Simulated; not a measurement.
Gas-phase electronic energies from the program, PBE0-D4/def2-TZVP geometries. CBS: MP2 limit from def2 TZ/QZ plus the TZ coupled-cluster correction, frozen cores. This one scheme is used for every species. DFT in def2-TZVPP. B3LYP here is the variant with VWN-RPA as its local correlation; programs differ in this. HSE06 is defined as in plane-wave codes. Elements past krypton have def2 core potentials. For Zr outer-core shells are correlated without core-valence functions, which leaves a few kJ/mol of doubt a bond. Each species was taken in one conformer, which may not be the lowest.

Reaction (ligand exchange at a Zr–S bond): `C[N](C)[Zr]([F])([SH])[Cl]` + NH₃ → `C[N](C)[Zr]([NH2])([F])[Cl]` + H₂S

```
          level  ΔE (kcal/mol)  difference from CCSD(T)/CBS
    LDA (SPW92)            9.3                         -0.6
         PBE-D4           10.4                          0.5
        BLYP-D4            9.1                         -0.8
         B97M-V           10.4                          0.5
       B3LYP-D4            9.2                         -0.7
     r2SCANh-D4           10.3                          0.4
       HSE06-D4           10.6                          0.7
   CAM-B3LYP-D4            7.8                         -2.1
            PBE           10.0                          0.1
         r2SCAN           10.2                          0.3
          BHLYP            8.4                         -1.5
   MP2/def2-SVP            8.2                         -1.7
 MP2/def2-TZVPP           11.0                          1.1
CCSD/def2-TZVPP            8.7                         -1.2
  HF/def2-QZVPP            7.9                         -2.0
 MP2/def2-QZVPP           11.1                          1.2
    CCSD(T)/CBS            9.9                            0
```

Largest T1 diagnostic among the species: 0.016.

At CCSD(T), def2-SVP lies −2.8 kcal/mol from the extrapolated value and def2-TZVPP −0.3 kcal/mol. Leaving LDA and LC-ωPBE aside and taking each functional with its dispersion term where it has one, the values, not all of them listed here, spread over 2.8 kcal/mol, from CAM-B3LYP-D4 to PBE-QIDH. LDA lies −0.7 kcal/mol from PBE without D4.

CCSD(T)/CBS has its own doubt, a few kJ/mol and more with outer-core shells, so smaller differences from it don't rank the levels.

Wall times of runs on species here (3 to 15 atoms): PBE0-D4/def2-TZVPP single point (4 runs), 0.25 to 2 s each on 2 threads, plus one NVIDIA H100 GPU for 2 of the runs; B3LYP-D4/def2-TZVPP single point (4 runs), 0.25 to 2.8 s each on 2 threads, plus one NVIDIA H100 GPU for 2 of the runs; MP2/def2-QZVPP single point (2 runs), 4.3 to 4.8 s each on one NVIDIA H100 GPU, with 2 threads; PBE0-D4/def2-TZVP relaxation (4 runs), 0.6 to 56 s each on 2 threads, plus one NVIDIA H100 GPU for 2 of the runs. The processor was AMD EPYC 7R13 (where recorded). Some hosts and some GPUs were shared, so the times are rough. The program was a development build.
